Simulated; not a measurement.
Be(CCH)2 (C₄H₂Be), relaxed as a singlet with RKS r2SCAN-D4/def2-SVP, starting from the GFN2-xTB geometry. Force threshold 0.02 eV/Å.

Start:

```tsv
atom	x (Å)	y (Å)	z (Å)
Be1	-0.002	-0.007	0.008
C2	1.373	-0.845	-0.386
C3	2.375	-1.454	-0.676
H4	3.251	-1.986	-0.927
C5	-1.375	0.838	0.396
C6	-2.374	1.457	0.673
H7	-3.249	1.997	0.912
```

Problem. Estimate the energy that the relaxation releases and the steps that it takes.

Solution. 1.5 kcal/mol, in 3 steps; 2.8 s on 4 threads of Arm Neoverse V2 on a shared host. No frequencies were taken in this run, so the end may be a saddle point.

Problem. Does the start keep its bonding and symmetry?

Solution. By distances, no bond broke or formed. The bond that changes most is Be1–C5, from 1.66 to 1.63 Å (atoms count from 1). Point group D∞h at the start, D∞h at the end, both within 0.05 Å.

Problem. Predict the relaxed structure.

Solution. 
```xyz
7

Be   -0.001   -0.003    0.004
C     1.354   -0.832   -0.382
C     2.371   -1.452   -0.673
H     3.264   -1.997   -0.928
C    -1.355    0.828    0.388
C    -2.370    1.454    0.672
H    -3.263    2.003    0.920
```
Bond lengths: 2 × Be–C 1.63 Å; 2 × C–C 1.23 Å; 2 × C–H 1.08 Å.
